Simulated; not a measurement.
Input (wB97X-V/def2-TZVP):

Input:
```yaml
crystal:
  periodic: [false, false, false]
  atoms:
    - {symbol: Re, position_ang: [-0.00000000, -0.00000000, -0.16820080]}
    - {symbol: O, position_ang: [0.00000000, 0.00000000, 1.57688253]}
basis:
  gaussian:
    orbitals: def2-TZVP
hamiltonian:
  xc: {name: wB97X-V}
magnetization: {spin_polarized: true, initial_magnetization: 5}
relax: {f_tol: 0.003, max_steps: 100}
```

End of the output:

```
integrals: 0.06 GiB planned
105 factors; integrals over basis functions are off by at most 1.6e-5 eV
mean field: 0.32 GiB planned
mean field -4173.31919515 eV, -153.3666516446 hartree, gradient 9.7e-6 eV, S^2 8.758886; 0 other end points of the search recorded, 0 dependent functions left out
the calculation of the forces begins
reference -4173.31919648 eV, -153.3666516934 hartree; 14, 9 occupied and 57, 62 virtual orbitals, 508 factors
relax step   2: F+E_penalty+E_count = -4173.31919515 eV  Δ(F+E_penalty+E_count) = -1.111e-2 eV  max|allowed force component| = 9.258e-2 eV/Å  Δτ_max = 0.0097 Å  (42 SCF iters, accepted)
these checks for a lower state are left out or cut short: starts, cluster_reference, orbital_swaps, neighbouring_geometries, increment
integrals: 0.03 GiB planned
508 factors; their error is unknown
integrals: 0.06 GiB planned
105 factors; integrals over basis functions are off by at most 1.6e-5 eV
mean field: 0.32 GiB planned
mean field evaluation 32: about -4173.3193 eV, gradient 1.4e-5 eV
mean field -4173.31927933 eV, -153.3666547381 hartree, gradient 1.8e-5 eV, S^2 8.758811; 0 other end points of the search recorded, 0 dependent functions left out
the calculation of the forces begins
reference -4173.31928066 eV, -153.3666547870 hartree; 14, 9 occupied and 57, 62 virtual orbitals, 508 factors
relax step   3: F+E_penalty+E_count = -4173.31927933 eV  Δ(F+E_penalty+E_count) = -8.418e-5 eV  max|allowed force component| = 1.992e-3 eV/Å  Δτ_max = 0.0009 Å  (42 SCF iters, accepted)
integrals: 0.03 GiB planned
508 factors; their error is unknown
integrals: 0.06 GiB planned
105 factors; integrals over basis functions are off by at most 1.6e-5 eV
mean field: 0.32 GiB planned
mean field -4173.31927933 eV, -153.3666547381 hartree, gradient 2.4e-5 eV, S^2 8.758811; 1 other end points of the search recorded, 0 dependent functions left out
the calculation of the forces begins
reference -4173.31928066 eV, -153.3666547870 hartree; 14, 9 occupied and 57, 62 virtual orbitals, 508 factors
Total energy: -4173.31928066 eV, -153.3666547870 hartree
Atom 0 at    -0.000000    -0.000000    -0.157537 Å, force    -0.000000     0.000000    -0.001992 eV/Å
Atom 1 at     0.000000     0.000000     1.566218 Å, force     0.000000     0.000000     0.001992 eV/Å
Dipole moment:     0.000000    -0.000000    -0.765816 e Å
```

The spin state was set by rule; other spins were not relaxed.
